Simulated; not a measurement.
Starting geometry of a relaxation: Ga2H4O2 (intended: SMILES [OH][GaH][O][GaH2]), positions of O1 and Ga2 exchanged.

```xyz
8

O     -0.8034    -0.5553     0.7550
Ga    -2.7456    -0.3455     0.3261
O      0.1573     1.1205     0.1096
Ga     1.6709     0.7554    -0.6259
H     -2.9791     0.5731     0.6326
H     -0.2771    -1.8535    -0.0718
H      1.8812    -0.8134    -1.2275
H      3.0958     1.1187     0.1019
```
Charge 0, spin multiplicity 1.

The numbers are results of B3LYP (VWN5)/def2-TZVP, restricted as run, not measurements.

After 28 energy evaluations the energy has fallen by 354.1 kcal/mol and it is the intended molecule with like atoms exchanged. Against the start: Newly counted as bonds: O1–H6 (1.63 → 0.96 Å), Ga2–O3 (3.26 → 1.79 Å). The end point (Cs): minimum.

Final geometry:
```xyz
8

O     -1.5024    -1.6259     0.1626
Ga    -1.4953     0.1561     0.4031
O      0.0347     1.0403     0.1324
Ga     1.7066     0.6211    -0.3512
H     -2.7956     0.8722     0.8325
H     -0.6546    -1.9961    -0.1047
H      2.0119    -0.8935    -0.6365
H      2.6946     1.8257    -0.4382
```

Another start of this set ends 0.29 kcal/mol lower at this level (same bonds; that end against this one: another conformation, Ga–O–Ga–O torsions 180° against 0°; Cs). Bonds are judged by distance (1.2 times the sum of covalent radii, 1.32 for bridging hydrogen, 1.5 where pieces are held stiffly; atoms across a flat four-ring of two O, N, S or halogen bridges, and doubly bridged s-block atoms, are not joined).
